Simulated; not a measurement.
## Ligand exchange: GeH2(CH3)Cl + Sn(CH3)3I → GeH2(CH3)I + Sn(CH3)3Cl

Species: GeH2(CH3)Cl, singlet; Sn(CH3)3I (iodotrimethylstannane), singlet; GeH2(CH3)I, singlet; Sn(CH3)3Cl (trimethyltin chloride), singlet. The partners trade Cl for I: Ge–Cl and Sn–I bonds give way to Ge–I and Sn–Cl.

Shapes, held fixed at every level: PBE0-D4/def2-TZVP. Programs: an electronic-structure code. The zero-point and thermal change to 298 K, harmonic and unscaled (PBE0-D4/def2-TZVP), is -0.5 kJ/mol.

Question: Estimate ΔH(298 K) of this reaction.

Answer: The highest level, CCSD(T)/def2-TZVPP, gives ΔH(298 K) = +8.8 kJ/mol; the levels span +7.2 to +9.2. The column of differences is taken from that level and isn't an error. No measured value is set beside it here. For atoms past krypton def2 sets carry core potentials with scalar relativity. Relativity is left out for Ge. Outer-core shells of Ge, I, Sn are correlated, in sets that cover them unevenly.

| level | kind | ΔH(298 K) (kJ/mol) | less CCSD(T)/def2-TZVPP |
| --- | --- | --- | --- |
| r2SCAN-D4/def2-TZVPP | meta-GGA | +7.3 | -1.5 |
| B3LYP-D4/def2-TZVPP | global hybrid | +7.2 | -1.6 |
| BHLYP-D4/def2-TZVPP | global hybrid | +9.2 | +0.4 |
| PBE0-D4/def2-TZVPP | global hybrid | +8.0 | -0.8 |
| r2SCAN0-D4/def2-TZVPP | global hybrid | +8.3 | -0.5 |
| wB97X-V/def2-TZVPP | range-separated hybrid | +7.6 | -1.2 |
| CCSD(T)/def2-TZVPP | coupled cluster or CI | +8.8 | 0.0 |

Time and hardware: 32 timed runs behind this (inputs of 8 to 14 atoms) needed 1.2 s to 4.2 min of wall time each (median 8.5 s), on 2 to 4 threads of AMD EPYC 7R13 or Intel Xeon 6975P-C (where recorded), plus one NVIDIA H100 GPU for 16 of the runs. Some hosts and some GPUs were shared, and the program was a development build.
